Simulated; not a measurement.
All-electron atom: Ce2+ in [Kr] 4d10 4f2 5s1.5 5p6 6p0.5 (fractional occupations, a model configuration). All-electron calculation, Dirac Kohn-Sham, PBE, spin-unpolarised, spherical densities, finite nucleus; open shells fill j = l - 1/2 first; Fermi nuclear charge, rms radius 4.8771 fm. Program: a radial shooting solver on a logarithmic mesh with Libxc functionals.

Unscreened Slater integrals over Kohn-Sham orbitals (eV). Large and small components are both included. Empty in this configuration: 4f7/2.

\begin{tabular}{lr}
integral & value \\ \hline
F0(6p1/2,6p1/2) & 5.5949 \\
F0(6p1/2,4f5/2) & 7.2578 \\
G2(6p1/2,4f5/2) & 0.36351 \\
F0(6p1/2,5p3/2) & 6.9683 \\
G2(6p1/2,5p3/2) & 0.49020 \\
F0(6p1/2,5p1/2) & 7.0043 \\
G0(6p1/2,5p1/2) & 0.35533 \\
F0(6p1/2,4f7/2) & 7.2515 \\
G4(6p1/2,4f7/2) & 0.33314 \\
F0(4f5/2,4f5/2) & 21.991 \\
F2(4f5/2,4f5/2) & 10.000 \\
F4(4f5/2,4f5/2) & 6.1865 \\
F0(4f5/2,5p3/2) & 15.766 \\
F2(4f5/2,5p3/2) & 6.0326 \\
G2(4f5/2,5p3/2) & 3.7354 \\
G4(4f5/2,5p3/2) & 2.7753 \\
F0(4f5/2,5p1/2) & 16.305 \\
G2(4f5/2,5p1/2) & 4.0982 \\
F0(4f5/2,4f7/2) & 21.868 \\
F2(4f5/2,4f7/2) & 9.9375 \\
F4(4f5/2,4f7/2) & 6.1465 \\
G2(4f5/2,4f7/2) & 9.9246 \\
G4(4f5/2,4f7/2) & 6.1389 \\
G6(4f5/2,4f7/2) & 4.3919 \\
F0(5p3/2,5p3/2) & 13.663 \\
F2(5p3/2,5p3/2) & 7.3928 \\
F0(5p3/2,5p1/2) & 13.959 \\
G2(5p3/2,5p1/2) & 7.5038 \\
F0(5p3/2,4f7/2) & 15.721 \\
F2(5p3/2,4f7/2) & 6.0528 \\
G2(5p3/2,4f7/2) & 3.7820 \\
G4(5p3/2,4f7/2) & 2.8041 \\
F0(5p1/2,5p1/2) & 14.282 \\
F0(5p1/2,4f7/2) & 16.256 \\
G4(5p1/2,4f7/2) & 3.0501 \\
F0(4f7/2,4f7/2) & 21.746 \\
F2(4f7/2,4f7/2) & 9.8765 \\
F4(4f7/2,4f7/2) & 6.1076 \\
F6(4f7/2,4f7/2) & 4.3690 \\
\end{tabular}

Run time: the calculation behind this took 0.24 s (wall time) on one thread of Arm Neoverse N1. The host was shared, so the time is rough.
